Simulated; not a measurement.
C₆H₁₈Ga₂Te₂⁻, that is (Me2Ga-mu-TeMe)2 with one electron more. The state is a doublet with charge -1. Geometry PBE0-D4/def2-SVP, that of the neutral singlet; atoms count from 1.

```
atom   x (Å)   y (Å)   z (Å)
 Ga1   1.649   0.599   0.657
  C2   2.253  -0.595   2.113
  C3   2.598   2.175  -0.063
 Te4   1.043  -0.924  -1.524
  C5   0.378  -2.705  -0.486
 Ga6  -1.245   0.544  -1.289
  C7  -2.789  -0.692  -1.279
  C8  -0.978   2.108  -2.466
 Te9  -0.870   1.447   1.253
 C10  -1.491  -0.382   2.227
 H11   2.466   0.001   3.015
 H12   1.501  -1.353   2.381
 H13   3.178  -1.117   1.821
 H14   3.586   1.881  -0.452
 H15   2.039   2.655  -0.880
 H16   2.751   2.924   0.731
 H17   0.772  -3.573  -1.028
 H18   0.770  -2.696   0.538
 H19  -0.718  -2.734  -0.481
 H20  -3.720  -0.117  -1.147
 H21  -2.852  -1.233  -2.236
 H22  -2.735  -1.433  -0.468
 H23  -0.030   2.626  -2.255
 H24  -0.968   1.795  -3.522
 H25  -1.799   2.831  -2.331
 H26  -1.092  -0.382   3.248
 H27  -2.587  -0.407   2.249
 H28  -1.106  -1.245   1.672
```

In the def2 sets Te takes a core potential; there is no spin–orbit coupling. The highest occupied level of the charge -1 doublet lies above zero (up to 2.09 eV). By energy differences it is unbound by 0.71 eV (vertical, to the charge 0 singlet, at PBE0-D4/def2-SVP) and held by the finite basis.

Estimate the Mulliken populations from the PBE0/def2-SVP orbitals of the program.


```json
{"atom": "Ga1", "charge (e)": "0.34", "spin (α − β)": "0.05"}
{"atom": "C2", "charge (e)": "-0.29", "spin (α − β)": "0.00"}
{"atom": "C3", "charge (e)": "-0.28", "spin (α − β)": "-0.01"}
{"atom": "Te4", "charge (e)": "-0.34", "spin (α − β)": "0.27"}
{"atom": "C5", "charge (e)": "-0.23", "spin (α − β)": "0.06"}
{"atom": "Ga6", "charge (e)": "0.34", "spin (α − β)": "0.05"}
{"atom": "C7", "charge (e)": "-0.29", "spin (α − β)": "0.00"}
{"atom": "C8", "charge (e)": "-0.28", "spin (α − β)": "-0.01"}
{"atom": "Te9", "charge (e)": "-0.35", "spin (α − β)": "0.27"}
{"atom": "C10", "charge (e)": "-0.22", "spin (α − β)": "0.06"}
{"atom": "H11", "charge (e)": "0.03", "spin (α − β)": "0.01"}
{"atom": "H12", "charge (e)": "0.05", "spin (α − β)": "0.01"}
{"atom": "H13", "charge (e)": "0.03", "spin (α − β)": "0.01"}
{"atom": "H14", "charge (e)": "0.03", "spin (α − β)": "0.01"}
{"atom": "H15", "charge (e)": "0.04", "spin (α − β)": "0.01"}
{"atom": "H16", "charge (e)": "0.03", "spin (α − β)": "0.01"}
{"atom": "H17", "charge (e)": "0.02", "spin (α − β)": "0.03"}
{"atom": "H18", "charge (e)": "0.04", "spin (α − β)": "0.02"}
{"atom": "H19", "charge (e)": "0.04", "spin (α − β)": "0.02"}
{"atom": "H20", "charge (e)": "0.03", "spin (α − β)": "0.01"}
{"atom": "H21", "charge (e)": "0.03", "spin (α − β)": "0.01"}
{"atom": "H22", "charge (e)": "0.05", "spin (α − β)": "0.01"}
{"atom": "H23", "charge (e)": "0.04", "spin (α − β)": "0.01"}
{"atom": "H24", "charge (e)": "0.03", "spin (α − β)": "0.01"}
{"atom": "H25", "charge (e)": "0.03", "spin (α − β)": "0.01"}
{"atom": "H26", "charge (e)": "0.03", "spin (α − β)": "0.02"}
{"atom": "H27", "charge (e)": "0.03", "spin (α − β)": "0.02"}
{"atom": "H28", "charge (e)": "0.04", "spin (α − β)": "0.04"}
```
Mulliken values and Mayer orders depend strongly on the basis.

Where does the spin sit?

Summed by element: Ga 0.10, C 0.09, Te 0.54, H 0.26, of 1 unpaired in all. Largest on single atoms: Te9 0.27, Te4 0.27, C5 0.06.

And the Mayer bond orders between bonded heavy atoms (over 0.3)?

Ga1–C2 0.93 (1.98 Å); Ga1–C3 0.97 (1.98 Å); Ga1–Te4 0.71 (2.73 Å); Ga1–Te9 0.70 (2.72 Å); Te4–C5 0.71 (2.17 Å); Te4–Ga6 0.71 (2.73 Å); Ga6–C7 0.93 (1.98 Å); Ga6–C8 0.97 (1.98 Å); Ga6–Te9 0.70 (2.72 Å); Te9–C10 0.70 (2.16 Å).
